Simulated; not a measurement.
Values are calculated unless marked as measured or tabulated.
Si6+, 8 electrons, occupied as [He] 2s2 2p4.

Level of theory: Dirac Kohn-Sham, PBE, spin-unpolarised, spherical densities, finite nucleus; open shells fill j = l - 1/2 first; Fermi nuclear charge, rms radius 3.1224 fm (a radial shooting solver on a logarithmic mesh with Libxc functionals).

Energy parts (Ry):
part                       energy
total                  -544.43987
kinetic                 546.49778
electron-nucleus      -1217.63435
Hartree                 160.23507
exchange-correlation    -33.53836

Orbitals (lengths in bohr, moments of r in powers of bohr; <r^-3> diverges for s and p1/2):
1s1/2: occ. 2; eigenvalue (Ry) -143.0960; <r^2> 0.01661; <r^4> 0.0007133; <r> 0.1111
2s1/2: occ. 2; eigenvalue (Ry) -19.92811; <r^2> 0.3353; <r^4> 0.1980; <r> 0.5325
2p1/2: occ. 2; eigenvalue (Ry) -16.97353; <r^2> 0.2893; <r^4> 0.1721; <r> 0.4841
2p3/2: occ. 2; eigenvalue (Ry) -16.91605; <r^2> 0.2913; <r^-3> 57.10; <r^4> 0.1741; <r> 0.4858
3s1/2: occ. 0; eigenvalue (Ry) -6.48205; <r^2> 2.380; <r^4> 8.410; <r> 1.447
3p1/2: occ. 0; eigenvalue (Ry) -5.70588; <r^2> 2.528; <r^4> 9.811; <r> 1.482
3p3/2: occ. 0; eigenvalue (Ry) -5.69533; <r^2> 2.537; <r^-3> 10.44; <r^4> 9.880; <r> 1.485

The highest occupied level is 2p3/2 at -230.15 eV. The density falls to 0.001 e/bohr^3 at r = 1.59 bohr. The electron density at the nucleus is 1920 e/bohr^3. Summed over all electrons, <r^2> = 1.865 bohr^2, which gives a Langevin (diamagnetic) susceptibility term of -1.48 x 10^-6 cm^3/mol. For comparison, the ionisation energy in NIST's Atomic Spectra Database is 246.57 eV (semi-empirical). In exact Kohn-Sham theory the highest level is minus the ionisation energy, but local and semilocal functionals leave it too shallow, through self-interaction and a potential that decays too fast; potentials with the right tail come closer.

Beside tabulated values, note that spin-unpolarised runs miss the spin-polarisation part of the exchange energy of open shells.

Cost: the calculation behind this took 0.06 s (wall time) on one thread (processor not recorded).
